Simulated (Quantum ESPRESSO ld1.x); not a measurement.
Task: These are the eigenvalues of the occupied orbitals of an atom or ion with whole-number occupations (eV). All-electron calculation, scalar-relativistic Kohn-Sham, revPBE, spin-unpolarised, spherical densities, point nucleus. Program: ld1.x of Quantum ESPRESSO 7.5.

| orbital | eigenvalue |
|---|---|
| 1s | -98838.0 |
| 2s | -18146.6 |
| 2p | -15407.2 |
| 3s | -4586.15 |
| 3p | -3811.87 |
| 3d | -3072.46 |
| 4s | -1228.95 |
| 4p | -975.345 |
| 4d | -697.429 |
| 4f | -394.502 |
| 5s | -373.920 |
| 5p | -297.536 |
| 5d | -210.528 |

Which element is it, and in what charge state? The configuration may be excited.

Result: Z = 86, radon, charge +11: Rn11+ in [Xe] 4f14 5d7. The list shows which subshells hold electrons but not how many an open one holds; the 1s level, -3632.2 hartree, gives Z - s = 85.2 by -(Z - s)^2/2, which with screening and relativity narrows Z to a few neighbours, and the depths of the outer levels then fix element, charge and occupations together.

Time and hardware: the run behind this took 0.76 s on one thread (processor not recorded).
